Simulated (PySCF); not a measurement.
Excitations are Tamm–Dancoff values on a coarser integration grid. The basis has no diffuse functions, so Rydberg states are missing or too high.

Z-matrix (Å, degrees):
```
B
N 1 1.4636
H 2 1.0092 1 139.55
B 2 1.3764 3 140.98 1 -141.88
H 1 1.1810 2 128.65 3 41.09
B 4 1.6055 2 113.07 3 125.91
```
Charge 0, multiplicity 1.

Q: Estimate the brightest of the four lowest singlets (TDA), S1–T1 gap (TDA), T1 excitation (TDA), S1 excitation (TDA), total energy, HOMO–LUMO gap, S1 oscillator strength and dipole moment that ωB97X-D3(BJ)/def2-TZVP // B3LYP-D3(BJ)/def2-TZVP (PySCF) returns for this input.

A: 
- brightest of the four lowest singlets (TDA): 4.54 eV
- S1–T1 gap (TDA): 1.49 eV
- T1 excitation (TDA): 0.28 eV
- S1 excitation (TDA): 1.77 eV
- total energy: -130.4566 Ha
- HOMO–LUMO gap: 7.33 eV
- S1 oscillator strength: 0.038
- dipole moment: 4.15 D
